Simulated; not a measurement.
The gradient vanishes at this geometry of GeF2.

```xyz
3

Ge     0.0000     0.0000     0.0000
F      0.0000     0.0000     1.8576
F      0.0000     0.0000    -1.8576
```
Charge 0, spin multiplicity 1.

Task: Is this stationary point a minimum or a saddle point for PBE/def2-TZVP, restricted? Give the evidence from the Hessian.

Result: Saddle of order 2, 218i, 218i cm⁻¹. Harmonic wavenumbers (cm⁻¹): 218i, 218i, 507, 530. The lowest imaginary mode moves mainly F2, F3, Ge1. Stepping along it and relaxing lowers the energy by 35.8 kcal/mol: the bonds are kept, in a shape that is bent, 98° (that point against this one: F–Ge 1.77 against 1.86 Å; sorted bond angles differing by up to 82°), and the point group is then C2v (minimum).
